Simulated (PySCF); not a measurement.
Excitations are Tamm–Dancoff values on a coarser integration grid. The basis has no diffuse functions, so Rydberg states are missing or too high.

Cartesian coordinates (Å):
```xyz
8

Si    -1.2654    -0.2103     0.2578
C      0.0777     0.9386    -0.1680
C      1.3300     0.8387     0.0392
Si     0.9161    -1.1009     0.2552
H     -1.9162     0.1677     1.5310
H     -2.2444    -0.5017    -0.8135
H      2.2423     1.4069     0.1039
H      0.8890    -1.5522    -1.1970
```
Charge 0, multiplicity 1.

### Question
What LUMO, S1 oscillator strength, HOMO, brightest of the four lowest singlets (TDA) and T1 excitation (TDA) does PBE0-D4/def2-TZVP in PySCF give?

### Answer

```yaml
LUMO: -1.67 eV
S1 oscillator strength: 0.059
HOMO: -6.27 eV
brightest of the four lowest singlets (TDA): 5.24 eV
T1 excitation (TDA): 2.39 eV
```
